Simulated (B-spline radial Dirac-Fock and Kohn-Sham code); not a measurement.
Method: Dirac-Fock ΔSCF + Breit + QED. Computed with a radial finite-basis atomic code. Correlation energy is missing from these numbers.

**Question.** Identify the element and charge state from the binding energies below (tabulated ground configuration; the least bound level is included).

```
level  binding energy (eV)
    K              49789.3
   L3               8224.9
   M1               2984.0
   M3               2658.7
   M4               2347.8
   M5               2318.2
 N2,3               1268.8
```

**Answer.** Eu³²⁺: Z = 63 with 31 electrons, [Ar] 3d10 4s2 4p1. The hydrogen-like estimate √(E/Ry) = 60.5 for the K level lies 2.5 below Z (screening lowers it, relativity raises it); the outermost level, at 1268.8 eV, fixes the charge.

**Question.** Identify the element and charge state from the binding energies below (tabulated ground configuration; the least bound level is included).

```
level  binding energy (eV)
   L3              19063.9
   M1               6440.8
   M5               4107.2
   N5                965.3
   N7                568.7
   P3                94.96
 O6,7                87.18
```

**Answer.** Cm⁶⁺: Z = 96 with 90 electrons, [Rn] 5f4.

**Question.** An atom or ion in its tabulated ground configuration has these computed binding energies (the last is its least bound level). Which is it?

```
level  binding energy (eV)
    K              80941.5
   L1              19264.4
 L2,3              17807.0
```

**Answer.** Os⁶⁸⁺: Z = 76 with 8 electrons, [He] 2s2 2p4. The hydrogen-like estimate √(E/Ry) = 77.1 for the K level lies 1.1 above Z (screening lowers it, relativity raises it); the outermost level, at 17807.0 eV, fixes the charge.

**Question.** Identify the element and charge state from the binding energies below (tabulated ground configuration; the least bound level is included).

```tsv
level	binding energy (eV)
L1	18392.5
L2	17730.6
M1	6267.9
M2	5977.9
M4	5010.3
N1	2963.7
N2,3	2725.9
```

**Answer.** Pb⁴⁸⁺: Z = 82 with 34 electrons, [Ar] 3d10 4s2 4p4.
